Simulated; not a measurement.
Reactions of `CO[SiH](F)[SeH]`.

Gas-phase electronic energies from the program, PBE0-D4/def2-TZVP geometries. CCSD(T)/CBS adds triple-zeta CCSD(T) − MP2 to the extrapolated MP2 energy (def2 sets, frozen cores). This one scheme is used for every species, atoms too. For atomizations the MP2-based limit and the directly extrapolated one differ by several kJ/mol either way, and by 10 to 25 for some Ge, Se and Sn compounds, so smaller differences from it don't rank the levels. Functionals use def2-TZVPP. Open shells (•) are unrestricted, without spin–orbit coupling. Spin–orbit coupling would lower the free atoms: a little for C, F, O, Si; clearly for Se. def2 core potentials past Kr. For Se, Sn outer-core shells are correlated without core-valence functions, so the limit isn't a true one: a few kJ/mol of doubt a bond, and 10 to 20 or more in all where bonds break to atoms. Scalar relativity is left out up to krypton. One conformer a species, not always the lowest.

```csv
reaction,CCSD(T)/CBS(def2) (eV)
`CO[SiH](F)[SeH]` → C• + F• + 5 H• + O• + Se• + Si•,?
`CO[SiH](F)[SeH]` + `[NH2][SnH2][OH]` → `O[SiH](F)[SeH]` + `C[O][SnH2][NH2]`,-0.07
`CO[SiH](F)[SeH]` → H• + `CO[Si](F)[SeH]`•,4.30
`CO[SiH](F)[SeH]` + H₂S → `CO[SiH](F)S` + H₂Se,0.03
`CO[SiH](F)[SeH]` + H₂O → `O[SiH](F)[SeH]` + CH₃OH,0.01
`CO[SiH](F)[SeH]` → `OC(F)([SiH3])[SeH]`,4.43
`CO[SiH](F)[SeH]` → `C[O]`• + `F[SiH][SeH]`•,5.44
`CO[SiH](F)[SeH]` + H₂ → `F[SiH2][SeH]` + CH₃OH,?
`CO[SiH](F)[SeH]` + `N[SiH2][SiH3]` → `N[SiH2][SiH2][SeH]` + `CO[SiH2]F`,?
`CO[SiH](F)[SeH]` + `[CH3][AlH][CH]=N` → `[CH3][AlH][C](=N)[SeH]` + `CO[SiH2]F`,0.70
```

Question: Fill in the missing values. (Estimate.)

Answer: The calculation gave: `CO[SiH](F)[SeH]` → C• + F• + 5 H• + O• + Se• + Si•: +38.04 eV; `CO[SiH](F)[SeH]` + H₂ → `F[SiH2][SeH]` + CH₃OH: +0.97 eV; `CO[SiH](F)[SeH]` + `N[SiH2][SiH3]` → `N[SiH2][SiH2][SeH]` + `CO[SiH2]F`: -0.03 eV.

Largest T1 diagnostic: 0.019, for `C[O]`•.

Wall-clock times of runs on species here (2 to 11 atoms): PBE0-D4/def2-TZVPP single point (20 runs), 0.05 to 17 s each on 2 to 4 threads; PBE0-D4/def2-TZVP relaxation (20 runs), 0.15 s to 3.9 min each on 2 to 4 threads; CCSD(T)/def2-TZVPP single point (20 runs), 0.1 s to 4 min each on 2 to 4 threads, plus one NVIDIA H100 GPU for 2 of the runs; PBE0-D4/def2-TZVP vibrational analysis (16 runs), 0.15 s to 3.5 min each on 2 to 4 threads. They ran on various AMD EPYC, Arm Neoverse and Intel Xeon processors (where recorded). Some hosts and some GPUs were shared with other jobs. The program was a development build.
